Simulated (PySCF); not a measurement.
Task: Give a PBE0-D3(BJ)/def2-SVP geometry of `CC#[N]->[In]([CH3])([CH3])[CH3]` (In(NCMe)Me3).

Result: 
```
atom  x, y, z in Å
In1    0.021    0.040   -1.309
N2    -0.015   -0.019    1.177
C3    -0.037   -0.063    2.330
C4    -0.069   -0.117    3.777
H5     0.747    0.492    4.193
H6     0.052   -1.156    4.116
H7    -1.029    0.271    4.145
C8     2.198    0.072   -1.464
H9     2.507    0.174   -2.517
H10    2.639   -0.857   -1.073
H11    2.621    0.923   -0.908
C12   -1.091    1.911   -1.476
H13   -1.149    2.230   -2.528
H14   -0.599    2.716   -0.908
H15   -2.120    1.796   -1.102
C16   -1.042   -1.850   -1.554
H17   -2.042   -1.805   -1.096
H18   -0.484   -2.682   -1.097
H19   -1.172   -2.082   -2.623
```

Orientation and origin are arbitrary. Atoms count from 1 in this order. In1 (indium bonded to 3 C and N) has angles from 94.9° to 119.4°. All 3 C–In bonds measure 2.183 Å.

Bonds between heavy atoms (Å): In1–N2 2.487, In1–C8 2.183, In1–C12 2.183, In1–C16 2.183, N2–C3 1.153, C3–C4 1.449.

Method used: PySCF 2.14.0, PBE0-D3(BJ)/def2-SVP geometry optimisation, gas phase, def2 core potentials past Kr.

Point group: near C3, missed by 0.16 Å at most; the miss may be what the optimiser left on a soft mode. Not checked by PBE0-D3(BJ)/def2-SVP frequencies.

Hardware: an Arm Neoverse V1 with one thread, no GPU, shared host with 32 logical CPUs at a one-minute load of 14. Cost: 5.2 min of wall time, 0.72 GiB resident at most. This is the geometry optimisation.
